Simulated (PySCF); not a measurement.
Several molecules and their computed UV-vis stick spectra, shuffled. Computed, not measured: TDDFT PBE0/def2-SVPD, vertical, gas phase, core orbitals frozen in the response (PySCF 2.14.0, density-fitted response routines). Geometries: GFN2-xTB; one conformer of each isolated species. Triplets are in the Tamm–Dancoff approximation.

A. `C=CSCOC(C)=O`
B. `S1(=O)(CCC=C1C)=O`
C. `C=C(F)S(C)(=O)=O`

Lowest singlet levels (six at most, fewer where fewer were computed) with oscillator strengths:

1. 200 nm (f 0.004); 189 nm (f 0.126); 174 nm (f 0.002); 172 nm (f 0.048); 167 nm (f 0.006); 165 nm (f 0.008); T1 4.37 eV
2. 196 nm (f 0.002); 186 nm (f 0.050); 175 nm (f 0.131); 165 nm (f 0.060); 163 nm (f 0.055); 159 nm (f 0.008); T1 4.31 eV
3. 234 nm (f 0.003); 216 nm (f 0.151); 210 nm (f 0.041); 206 nm (f 0.006); 199 nm (f 0.012); 188 nm (f 0.019); T1 3.91 eV

Question: Match each spectrum to its molecule.

Answer: 1 = B, 2 = C, 3 = A.
- A: S1 at 5.30 eV, HOMO→LUMO (86%); Löwdin shares by element: HOMO sulfur 47%, carbon 45% or more; LUMO oxygen 29%, carbon 27% or more, sulfur 12% (atoms not listed hold the other 32%); HOMO -6.59 and LUMO -0.20 eV.
- B: S1 at 6.20 eV, HOMO-1→LUMO (92%); Löwdin shares by element: HOMO carbon 48% or more, oxygen 30% (atoms not listed hold the other 22%); LUMO carbon 68% or more, hydrogen 6% or more (atoms not listed hold the other 26%); HOMO -7.88 and LUMO -0.58 eV.
- C: S1 at 6.33 eV, HOMO-1→LUMO (88%), HOMO→LUMO (9%); Löwdin shares by element: HOMO carbon 56% or more, oxygen 16% or more, fluorine 10% (atoms not listed hold the other 18%); LUMO carbon 64% or more, sulfur 8%, fluorine 6% (atoms not listed hold the other 22%); HOMO -8.62 and LUMO -1.12 eV.
B and C have S1 within 0.13 eV of each other; their strongest listed levels stand at 6.55 eV (f 0.126) and 7.10 eV (f 0.131).

Run times: 3 timed runs behind this (TDDFT PBE0/def2-SVPD; inputs of 12 to 16 atoms) needed 29 s to 2.2 min of wall time each, on one thread of Arm Neoverse V1 or Arm Neoverse V2 (where recorded). Some hosts were shared with other jobs.
